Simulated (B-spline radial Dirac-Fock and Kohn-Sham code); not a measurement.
**Magnetic form factor of the 6d shell of Fr**

System: the Fr atom, [Rn] 6d1 (not the ground configuration).

Level of theory: relativistic Hartree-Fock (Dirac-Fock) wave functions, averaged over the configuration; a radial B-spline solver. ⟨j_K⟩ is the integral of the 6d radial density with the spherical Bessel function j_K(4πsr), s = sin θ/λ.

```
s (Å⁻¹)     ⟨j0⟩     ⟨j2⟩     ⟨j4⟩
      0   1.0000   0.0000   0.0000
    0.1   0.0014   0.1026   0.0981
   0.12  -0.0067   0.0652   0.0827
   0.15  -0.0079   0.0341   0.0573
   0.18  -0.0066   0.0186   0.0387
   0.22  -0.0040   0.0082   0.0235
   0.27  -0.0010   0.0022   0.0131
   0.32   0.0010  -0.0002   0.0073
    0.4   0.0020  -0.0007   0.0024
   0.48   0.0015  -0.0001   0.0004
   0.59   0.0005   0.0007  -0.0002
   0.72  -0.0002   0.0009   0.0001
   0.88  -0.0002   0.0005   0.0005
   1.08   0.0001   0.0001   0.0005
   1.32   0.0002  -0.0001   0.0002
```

Radial moments of the shell: ⟨r²⟩ = 79.52, ⟨r⁴⟩ = 11660, ⟨r⁶⟩ = 2.662e+06 in powers of bohr.

Values without a named source are computed, but for edge energies of neutral atoms, which are taken from tables.
